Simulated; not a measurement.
The gradient vanishes at this geometry of SiCl(OH)3 (point group Cs).

```xyz
8

Si    -0.1572     0.0000     0.0135
Cl    -0.1889     0.0000     2.0933
O      1.4342     0.0000    -0.4205
H      2.0650     0.0000     0.3155
O     -0.9764     1.2798    -0.5909
H     -0.6001     2.1539    -0.4100
O     -0.9764    -1.2798    -0.5909
H     -0.6001    -2.1539    -0.4100
```
Charge 0, spin multiplicity 1.

### Question
A frequency calculation with PBE/def2-TZVP, restricted follows. What does it show?

### Answer
First-order saddle, 100i cm⁻¹. Harmonic wavenumbers (cm⁻¹): 100i, 172, 219, 254, 255, 317 (the lowest ones). The lowest imaginary mode moves mainly H8, H6. Stepping along it and relaxing lowers the energy by 0.043 eV: the bonds are kept, in a shape that is tetrahedral (that point against this one: another conformation, H–O–Si–O torsions 67/173° against 53/122/175°), and the point group is then C3 (minimum).
